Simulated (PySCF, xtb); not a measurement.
B(Cl)2(Et) (C₂H₅BCl₂), SMILES ClB(CC)Cl. The values are those of a single conformer.

Harmonic wavenumbers (cm⁻¹) from GFN2-xTB in xtb at its own minimum, in rising order: 39, 156, 199, 244, 351, 353, 513, 731, 763, 950, 984, 1058, 1092, 1222, 1300, 1417, 1453, 1501, 1503, 2940, 2967, 3041, 3046, 3051.

Problem. What does PBE-D3(BJ)/def2-SVP (PySCF) give at its own minimum? (The exact figures need the calculation; the answer reports its results.)

Solution. 31, 170, 198, 258, 366, 374, 532, 682, 900, 943, 952, 1038, 1073, 1199, 1287, 1342, 1357, 1423, 1425, 2951, 2977, 2984, 3065, 3066. Paired by order, the mean absolute difference is 35 cm⁻¹ and the zero-point energies are 44.1 and 43.7 kcal/mol.
